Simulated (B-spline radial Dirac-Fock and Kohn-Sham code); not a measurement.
Binding energies of Pu

System: atomic plutonium, 1s2 2s2 2p6 3s2 3p6 3d10 4s2 4p6 4d10 4f14 5s2 5p6 5d10 5f6 6s2 6p6 7s2; nuclear rms radius 5.8948 fm (A = 244).

Model: multi-electron Dirac-Fock with separately optimised hole states, Breit and Lamb-shift corrections added in first order. Program: a radial atomic solver. No correlation. Energies are counted from the vacuum level.

All terms are in eV, carry their sign (relaxation lowers the binding energy) and add up to the binding energy; ⟨r⟩ is the mean radius of the orbital in the initial state.

| subshell | −ε (Koopmans) | relaxation | Breit | QED | binding energy | ⟨r⟩ (bohr) |
| --- | --- | --- | --- | --- | --- | --- |
| 1s | 122687.2 | -109.17 | -517.38 | -276.68 | 121784.0 | 0.013 |
| 2s | 23293.9 | -66.53 | -64.88 | -46.41 | 23116.0 | 0.055 |
| 2p1/2 | 22453.3 | -72.50 | -107.42 | -4.09 | 22269.2 | 0.044 |
| 2p3/2 | 18187.4 | -66.02 | -56.38 | -6.15 | 18058.8 | 0.055 |
| 3s | 6006.4 | -39.10 | -12.93 | -10.90 | 5943.5 | 0.142 |
| 3p1/2 | 5624.2 | -40.76 | -21.82 | -1.29 | 5560.3 | 0.134 |
| 3p3/2 | 4625.8 | -37.17 | -10.66 | -1.66 | 4576.4 | 0.152 |
| 3d3/2 | 4026.3 | -40.96 | -9.50 | 0.75 | 3976.6 | 0.131 |
| 3d5/2 | 3827.7 | -39.79 | -6.26 | 0.26 | 3781.9 | 0.137 |
| 4s | 1594.9 | -19.76 | -2.99 | -2.91 | 1569.2 | 0.309 |
| 4p1/2 | 1420.2 | -19.95 | -5.16 | -0.27 | 1394.8 | 0.307 |
| 4p3/2 | 1153.8 | -18.05 | -2.15 | -0.38 | 1133.2 | 0.343 |
| 4d3/2 | 875.5 | -18.37 | -1.60 | 0.23 | 855.7 | 0.339 |
| 4d5/2 | 826.5 | -17.82 | -0.81 | 0.11 | 807.9 | 0.350 |
| 4f5/2 | 459.5 | -18.73 | -0.03 | 0.21 | 440.9 | 0.337 |
| 4f7/2 | 446.6 | -18.42 | 0.32 | 0.17 | 428.7 | 0.343 |
| 5s | 370.7 | -9.37 | -0.66 | -0.72 | 359.9 | 0.644 |
| 5p1/2 | 299.4 | -9.05 | -1.12 | -0.04 | 289.2 | 0.669 |
| 5p3/2 | 235.1 | -7.98 | -0.38 | -0.06 | 226.7 | 0.745 |
| 5d3/2 | 127.6 | -7.03 | -0.19 | 0.07 | 120.4 | 0.832 |
| 5d5/2 | 117.7 | -6.69 | -0.03 | 0.05 | 111.0 | 0.860 |
| 5f | 7.53 | -3.56 | 0.09 | 0.04 | 4.10 | 1.406 |
| 6s | 59.28 | -2.80 | -0.12 | -0.13 | 56.23 | 1.444 |
| 6p1/2 | 36.48 | -2.50 | -0.17 | 0.00 | 33.82 | 1.606 |
| 6p3/2 | 25.57 | -1.89 | -0.04 | 0.00 | 23.64 | 1.862 |
| 7s | 5.14 | -0.19 | -0.01 | -0.01 | 4.93 | 4.461 |

For the deepest level, K (1s), the Breit terms make up -0.425 % of the binding energy, QED -0.227 % and orbital relaxation -0.090 %.

Spin-orbit splittings: 2p 4210.4 eV, 3p 983.9 eV, 3d 194.7 eV, 4p 261.6 eV, 4d 47.78 eV, 4f 12.24 eV, 5p 62.47 eV, 5d 9.38 eV.

Going to the tabulated ground configuration of the next ion removes an electron from Q1 (7s), computed at 4.93 eV. NIST lists 6.02576 eV as the ionisation energy of this species (measured), +1.09 eV from the computed value. Where a p, d or f shell is open in either ion the computed value averages over both j values and all terms, while the table refers to the lowest levels; that difference holds spin-orbit splitting (largest in heavy or highly charged ions), term energies where several electrons share open shells, and correlation, and it can reach 10 % or more.
